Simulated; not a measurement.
Isolated molecules relaxed with PBE0-D4/def2-TZVP; ΔE leaves out vibrations. CBS: MP2 limit from def2 TZ/QZ plus the TZ coupled-cluster correction, frozen cores. DFT in def2-TZVPP. B3LYP here is the variant with VWN-RPA as its local correlation; programs differ in this. For Ga outer-core shells are correlated without core-valence functions, which leaves a few kJ/mol of doubt a bond. Scalar relativity is left out up to krypton.

Consider the formal exchange of groups at the Si–Ga bond: `[F][Ga]([F])[SiH3]` + `[SiH3]C(Cl)Cl` → `[SiH3]C([SiH3])(Cl)Cl` + `[F][GaH][F]`.

```
             level  ΔE (kJ/mol)  difference from CCSD(T)/CBS
            PBE-D4         42.0                          9.7
         r2SCAN-D4         36.5                          4.2
           PBE0-D4         39.8                          7.5
           ωB97X-V         34.0                          1.7
           ωB97M-V         30.1                         -2.2
            B2PLYP         38.1                          5.8
               PBE         49.7                         17.4
            r2SCAN         38.4                          6.1
             B3LYP         49.0                         16.7
     HF/def2-TZVPP         41.2                          8.9
SCS-MP2/def2-TZVPP         25.2                         -7.1
   CCSD/def2-TZVPP         33.5                          1.2
CCSD(T)/def2-TZVPP         30.6                         -1.7
     HF/def2-QZVPP         39.8                          7.5
    MP2/def2-QZVPP         22.1                        -10.2
    CCSD/CBS(def2)         35.2                          2.9
       CCSD(T)/CBS         32.3                            0
```

Largest T1 diagnostic among the species: 0.015.

The D4 term adds −12.5 kJ/mol with B3LYP and −6.7 kJ/mol with PBE0; it sums over pairs of atoms, weighted by their polarisabilities, and B3LYP, whose exchange is more repulsive, gets the larger term. From PBE to PBE0 (25 % exact exchange), in def2-TZVPP and without D4, ΔE moves by −3.2 kJ/mol.

CCSD(T)/CBS has its own doubt, a few kJ/mol and more with outer-core shells, so smaller differences from it don't rank the levels.

Wall-clock times of runs on species here (4 to 11 atoms): PBE-D4/def2-TZVPP single point (4 runs), 0.65 to 3.4 s each on 2 to 4 threads; r2SCAN-D4/def2-TZVPP single point (4 runs), 1.4 to 7 s each on 2 to 4 threads; wB97X-V/def2-TZVPP single point (4 runs), 1.8 to 12 s each on 2 to 4 threads; MP2/def2-QZVPP single point (3 runs), 9 to 32 s each on 2 to 4 threads; CCSD(T)/def2-QZVPP single point, 33 s on 4 threads; PBE0-D4/def2-TZVP vibrational analysis (3 runs), 9 to 85 s each on 2 to 4 threads. They ran on various Arm Neoverse and Intel Xeon processors (where recorded). Some hosts were shared, so the times are rough. The program was a development build.
